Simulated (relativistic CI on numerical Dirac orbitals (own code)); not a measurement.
Ds50+: q coefficients and field-shift factors

Computed by Dirac-Coulomb-Breit CI, separate exchange-only KLI orbitals for each configuration, derivatives by finite differences, unscaled Slater integrals, QED left out (own radial code, finite nucleus).

CI space (outside the closed core [Kr]): 4d10 4f14, 4d10 4f13 5s, 4d10 4f12 5s2, 4d10 4f13 5p, 4d10 4f12 5s 5p, 4d9 4f14 5s, 4d10 4f13 5d, 4d9 4f13 5s2. Levels of other configurations are missing.

With x = (α/α₀)² − 1 an excitation energy changes as ω = ω₀ + qx; K = 2q/ω₀ is the relative enhancement. Terms are leading LS components, so labels can repeat. The field-shift factor is F = δν/δ⟨r²⟩ for the transition from the lowest level.

Lowest level 4d10 4f14 1S_0.

```tsv
Level	ω₀ (cm⁻¹)	q (cm⁻¹)	K	F (GHz/fm²)
4d10 4f13 5s 3F°_4	3074861	-4.688e+06	-3.05	29100
4d10 4f13 5s 1F°_3	3085514	-4.681e+06	-3.03	29000
4d10 4f13 5s 3F°_2	3349772	-4.437e+06	-2.65	29200
4d10 4f13 5s 3F°_3	3357353	-4.433e+06	-2.64	29100
4d10 4f13 5p 3D_3	3970670	-4.45e+06	-2.24	6440
4d10 4f13 5p 3G_4	3978360	-4.447e+06	-2.24	6420
4d10 4f13 5p 3G_3	4246643	-4.2e+06	-1.98	6510
4d10 4f13 5p 3F_2	4261287	-4.188e+06	-1.97	6510
4d10 4f13 5p 1D_2	5997999	-1.006e+06	-0.336	740
4d10 4f13 5p 3G_5	5998032	-993000	-0.331	604
4d10 4f13 5p 1F_3	6014619	-1.001e+06	-0.333	680
4d10 4f13 5p 3F_4	6033425	-990200	-0.328	605
4d10 4f13 5p 3D_1	6253372	-747400	-0.239	762
```

At this charge energies of transitions that change n are usually good to better than 1 %, and those within a shell (Δn = 0) to a few per cent.
